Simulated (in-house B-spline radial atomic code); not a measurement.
Checks on a self-consistent run for Rn V (Rn4+), [Xe] 4f14 5d10 6s2 (6p1/2)2. Computed with an all-electron radial atomic-structure program (B-spline basis): Dirac-Hartree-Fock, average of the jj configuration, Fermi nucleus of rms radius 5.6915 fm.

```
orbital  q       ε (Eh)     <1/r>        <r²>  small-component weight
  1s1/2  2  -3642.69615    109.17  0.00031531                 0.10894
  2s1/2  2   -670.38184   27.2407  0.00469411                0.025369
  2p1/2  2   -643.91739   27.1499  0.00328663                 0.02544
  2p3/2  4   -542.68598   21.0718  0.00445758                0.022064
  3s1/2  2   -168.40938   9.97988   0.0303037               0.0086295
  3p1/2  2   -156.47628   9.87625   0.0274774               0.0085643
  3p3/2  4   -133.30790   8.28569   0.0336757               0.0075913
  3d3/2  4   -114.14770    8.1677   0.0255885               0.0074471
  3d5/2  6   -109.33872   7.82537   0.0272584               0.0071907
  4s1/2  2    -42.88774   4.24157    0.143299               0.0030116
  4p1/2  2    -37.59773   4.13064    0.144565               0.0029141
  4p3/2  4    -31.69133   3.60254    0.172895               0.0025675
  4d3/2  4    -23.12454   3.40858    0.176539               0.0023556
  4d5/2  6    -22.01314   3.28963    0.186095               0.0022618
  4f5/2  6    -10.76943    2.9764     0.19213               0.0018975
  4f7/2  8    -10.50254   2.93157    0.197388               0.0018591
  5s1/2  2     -9.96818   1.79035    0.672482              0.00084442
  5p1/2  2     -7.97677   1.67914    0.749731              0.00076317
  5p3/2  4     -6.72529   1.48681    0.905359              0.00064858
  5d3/2  4     -3.74548   1.25037     1.25368              0.00047819
  5d5/2  6     -3.56192   1.21145     1.31625              0.00045482
  6s1/2  2     -2.43738  0.736013     3.50126              0.00018858
  6p1/2  2     -1.92916  0.649202     4.39349              0.00014912
```

Electron-electron repulsion V_ee = 8449.2759 hartree.

Problem. What total energy follows from the eigenvalues?

Solution. The eigenvalues count the repulsion twice, so E = Σqε - V_ee = -15149.188 - 8449.276 = -23598.464 hartree; the run printed -23598.464.

Problem. Does the Dirac virial theorem hold?

Solution. For a point nucleus E = -2c²Σq·w, with w the small-component weight. Here Σq·w = 0.62794 and c = 137.0360, so the ratio E/(-2c²Σq·w) is 1.000607; the finite nucleus accounts for the departure from 1.

Problem. What diamagnetic shielding (Lamb formula) and susceptibility (Langevin formula) do the radii give?

Solution. σ = (α²/3)Σq<1/r> = 697.651/(3·137.036²) = 12384 ppm, and χ = -0.79199×10⁻⁶·Σq<r²> = -32.9×10⁻⁶ cm³/mol with Σq<r²> = 41.54 bohr². Both are non-relativistic formulas without the paramagnetism of open shells; for so heavy an element the full relativistic shielding is larger by tens of per cent and can be twice as large.

The calculation behind this needed 1.4 s (wall time) on one thread (processor not recorded).
